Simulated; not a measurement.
[Os(CN)6]4- (OsC6N6⁴⁻). The state is a triplet with charge -4. Geometry PBE-D4/def2-SVP, loosely relaxed.

```xyz
13

Os    2.0810    0.8543    0.4839
C     2.8890   -0.1311   -1.1603
N     3.3550   -0.6983   -2.1014
C     1.2591    1.8398    2.1211
N     0.7903    2.4034    3.0629
C   -11.7752   -5.2208   -2.8267
N   -11.2002   -4.2285   -2.5058
C     3.9053    1.6423    0.9171
N     4.9803    2.1067    1.1724
C     0.8241    1.8732   -0.7527
N     0.0971    2.4850   -1.4816
C     1.5465   -0.9362    1.2935
N     1.2478   -1.9899    1.7777
```

In the def2 sets Os takes a core potential; there is no spin–orbit coupling. A multiply charged anion in the gas phase is held together partly by the finite basis. At LDA (SPW92)/def2-TZVPD, PBE-D4/def2-TZVPD, revPBE-D4/def2-TZVPD, r2SCAN-D4/def2-TZVPD and others the highest occupied level of the charge -4 triplet lies above zero (up to 7.51 eV). The electron is either unbound and held by the finite basis, or the level is raised by self-interaction error. The geometry of the charge -4 triplet is only loosely relaxed. In the triplet geometry the species has come apart into loosely held pieces.

Problem. Estimate the α-spin orbital energies around the gap (eV) with LDA (SPW92)/def2-TZVPD, PBE-D4/def2-TZVPD, revPBE-D4/def2-TZVPD, r2SCAN-D4/def2-TZVPD, PBE0-D4/def2-TZVPD.

Solution. 
```json
{"orbital": "HOMO−5", "LDA (SPW92)/def2-TZVPD": "4.22", "PBE-D4/def2-TZVPD": "4.48", "revPBE-D4/def2-TZVPD": "4.57", "r2SCAN-D4/def2-TZVPD": "4.22", "PBE0-D4/def2-TZVPD": "3.15"}
{"orbital": "HOMO−4", "LDA (SPW92)/def2-TZVPD": "4.64", "PBE-D4/def2-TZVPD": "4.88", "revPBE-D4/def2-TZVPD": "4.96", "r2SCAN-D4/def2-TZVPD": "4.57", "PBE0-D4/def2-TZVPD": "3.47"}
{"orbital": "HOMO−3", "LDA (SPW92)/def2-TZVPD": "6.30", "PBE-D4/def2-TZVPD": "6.53", "revPBE-D4/def2-TZVPD": "6.61", "r2SCAN-D4/def2-TZVPD": "6.28", "PBE0-D4/def2-TZVPD": "5.35"}
{"orbital": "HOMO−2", "LDA (SPW92)/def2-TZVPD": "6.31", "PBE-D4/def2-TZVPD": "6.54", "revPBE-D4/def2-TZVPD": "6.62", "r2SCAN-D4/def2-TZVPD": "6.29", "PBE0-D4/def2-TZVPD": "5.36"}
{"orbital": "HOMO−1", "LDA (SPW92)/def2-TZVPD": "7.19", "PBE-D4/def2-TZVPD": "7.37", "revPBE-D4/def2-TZVPD": "7.45", "r2SCAN-D4/def2-TZVPD": "7.08", "PBE0-D4/def2-TZVPD": "6.30"}
{"orbital": "HOMO", "LDA (SPW92)/def2-TZVPD": "7.25", "PBE-D4/def2-TZVPD": "7.43", "revPBE-D4/def2-TZVPD": "7.51", "r2SCAN-D4/def2-TZVPD": "7.15", "PBE0-D4/def2-TZVPD": "6.37"}
{"orbital": "LUMO", "LDA (SPW92)/def2-TZVPD": "8.06", "PBE-D4/def2-TZVPD": "8.06", "revPBE-D4/def2-TZVPD": "8.03", "r2SCAN-D4/def2-TZVPD": "9.11", "PBE0-D4/def2-TZVPD": "8.54"}
{"orbital": "LUMO+1", "LDA (SPW92)/def2-TZVPD": "9.00", "PBE-D4/def2-TZVPD": "8.92", "revPBE-D4/def2-TZVPD": "8.81", "r2SCAN-D4/def2-TZVPD": "9.38", "PBE0-D4/def2-TZVPD": "9.22"}
{"orbital": "LUMO+2", "LDA (SPW92)/def2-TZVPD": "9.03", "PBE-D4/def2-TZVPD": "8.95", "revPBE-D4/def2-TZVPD": "8.83", "r2SCAN-D4/def2-TZVPD": "9.38", "PBE0-D4/def2-TZVPD": "9.25"}
{"orbital": "LUMO+3", "LDA (SPW92)/def2-TZVPD": "9.19", "PBE-D4/def2-TZVPD": "9.11", "revPBE-D4/def2-TZVPD": "8.99", "r2SCAN-D4/def2-TZVPD": "9.55", "PBE0-D4/def2-TZVPD": "9.42"}
{"orbital": "LUMO+4", "LDA (SPW92)/def2-TZVPD": "9.21", "PBE-D4/def2-TZVPD": "9.44", "revPBE-D4/def2-TZVPD": "9.46", "r2SCAN-D4/def2-TZVPD": "9.79", "PBE0-D4/def2-TZVPD": "10.06"}
{"orbital": "LUMO+5", "LDA (SPW92)/def2-TZVPD": "9.21", "PBE-D4/def2-TZVPD": "9.45", "revPBE-D4/def2-TZVPD": "9.54", "r2SCAN-D4/def2-TZVPD": "9.80", "PBE0-D4/def2-TZVPD": "10.51"}
{"orbital": "β HOMO", "LDA (SPW92)/def2-TZVPD": "6.61", "PBE-D4/def2-TZVPD": "6.86", "revPBE-D4/def2-TZVPD": "6.94", "r2SCAN-D4/def2-TZVPD": "6.71", "PBE0-D4/def2-TZVPD": "5.81"}
{"orbital": "β LUMO", "LDA (SPW92)/def2-TZVPD": "7.82", "PBE-D4/def2-TZVPD": "8.06", "revPBE-D4/def2-TZVPD": "8.03", "r2SCAN-D4/def2-TZVPD": "8.42", "PBE0-D4/def2-TZVPD": "8.54"}
```

Time and hardware: 5 timed runs behind this (inputs of 13 atoms) took 10 to 25 s of wall time each (median 12 s), on 6 threads of Intel Xeon at 2.7 GHz. Among them: PBE-D4/def2-TZVPD single point, 11 s; revPBE-D4/def2-TZVPD single point, 12 s; r2SCAN-D4/def2-TZVPD single point, 22 s; PBE0-D4/def2-TZVPD single point, 25 s. Launch command: `dft run in.yaml --threads 6 --pin off --events-out ev --progress --plain --max-ram 7833MiB`. Each time covers all that its run computed. The hosts were shared, so the times are rough. The program was a development build.
